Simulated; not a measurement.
Problem. Fr LXVIII, configuration [Ar] 3d2 (the NIST ground configuration). Calculated with a radial shooting solver on a logarithmic mesh with Libxc functionals: non-relativistic Kohn-Sham, LDA (Slater exchange, Perdew-Wang correlation), spin-unpolarised, spherical densities, point nucleus; relativity is left out, which matters for an element this heavy. Some entries of the table are withheld. Estimate them.

orbital  occ.  eigenvalue (eV)  r(max) (bohr)
1s          2        -94514.24        0.01155
2s          2              (1)        0.06235
2p          6        -19821.84            (2)
3s          2        -8126.578            (3)
3p          6              (4)            (5)
3d          2        -7610.932         0.1176

Solution. 
(1) 2s eigenvalue (eV): -20298.23
(2) 2p r(max) (bohr): 0.04826
(3) 3s r(max) (bohr): 0.1635
(4) 3p eigenvalue (eV): -7930.947
(5) 3p r(max) (bohr): 0.1526

Time and hardware: the calculation behind this took 0.08 s of wall time on one thread (processor not recorded).
